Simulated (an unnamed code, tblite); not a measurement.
Polymer piece family: gap (eV) at several levels, gas phase, relaxed structures; the unnamed code, xTB through tblite. The structures are stationary points that may keep the symmetry of their start.

```tsv
species	state	geometry	GFN1-xTB	PBE-D4/def2-SVP	PBE-D4/def2-TZVP	r2SCAN-D4/def2-TZVP	PBE0-D4/def2-SVP	PBE0-D4/def2-TZVP
CCC(C)(C)CC(C)(C)C	singlet	PBE-D4/def2-SVP	8.46	7.39	6.97	7.78	9.57	9.05
C22H66O9Si10	singlet	r2SCAN-D4/def2-SVP	6.75	6.02	5.75	6.61	8.24	7.87
CCC(CC(C)c1ccc(OC(C)=O)cc1)c1ccc(OC(C)=O)cc1	singlet	r2SCAN-D4/def2-SVP	4.06	4.29	4.21	4.57	6.25	6.16
CCC(CC(CC(C)OC(C)=O)OC(C)=O)OC(C)=O	singlet	PBE-D4/def2-SVP	5.22	5.09	5.11	5.71	7.92	7.90
CCOCOCOCOCOCOC	singlet	PBE-D4/def2-SVP	8.66	6.91	6.62	7.55	9.45	9.03
C[SiH2][SiH2][SiH2][SiH2][SiH2][SiH2][SiH2][SiH2]C	singlet	PBE-D4/def2-SVP	3.02	5.17	4.95	5.36	6.92	6.69
```

Question: Estimate the rows for CC[SiH](C)C[SiH](C)C[SiH](C)C[SiH](C)C (singlet, PBE-D4/def2-SVP geometry); CCC(C)(CC(C)(C)C(=O)OC)C(=O)OC (singlet, PBE-D4/def2-SVP geometry); CCC(Cl)CC(Cl)CC(Cl)CC(Cl)CC(C)Cl (singlet, r2SCAN-D4/def2-SVP geometry).

Answer: 
```json
{"species": "CC[SiH](C)C[SiH](C)C[SiH](C)C[SiH](C)C", "state": "singlet", "geometry": "PBE-D4/def2-SVP", "GFN1-xTB": "6.17", "PBE-D4/def2-SVP": "6.77", "PBE-D4/def2-TZVP": "6.32", "r2SCAN-D4/def2-TZVP": "7.12", "PBE0-D4/def2-SVP": "8.84", "PBE0-D4/def2-TZVP": "8.29"}
{"species": "CCC(C)(CC(C)(C)C(=O)OC)C(=O)OC", "state": "singlet", "geometry": "PBE-D4/def2-SVP", "GFN1-xTB": "4.98", "PBE-D4/def2-SVP": "5.06", "PBE-D4/def2-TZVP": "5.06", "r2SCAN-D4/def2-TZVP": "5.60", "PBE0-D4/def2-SVP": "7.82", "PBE0-D4/def2-TZVP": "7.78"}
{"species": "CCC(Cl)CC(Cl)CC(Cl)CC(Cl)CC(C)Cl", "state": "singlet", "geometry": "r2SCAN-D4/def2-SVP", "GFN1-xTB": "6.17", "PBE-D4/def2-SVP": "6.03", "PBE-D4/def2-TZVP": "5.85", "r2SCAN-D4/def2-TZVP": "6.39", "PBE0-D4/def2-SVP": "8.55", "PBE0-D4/def2-TZVP": "8.32"}
```

Over the 9 species that have every level, the mean is 5.94 at GFN1-xTB, 5.86 at PBE-D4/def2-SVP, 5.65 at PBE-D4/def2-TZVP, 6.30 at r2SCAN-D4/def2-TZVP, 8.17 at PBE0-D4/def2-SVP, 7.90 at PBE0-D4/def2-TZVP. Orbital gaps grow with the share of exact exchange and aren't one observable across functionals.

Cost: r2SCAN-D4/def2-SVP relaxation in the unnamed code (3 runs, 38 to 107 atoms), 40 s to 4.5 min each on one NVIDIA H100 GPU, with 2 to 11 threads. Each time covers all that its run computed. The hosts and some GPUs were shared, and the unnamed code was a development build.
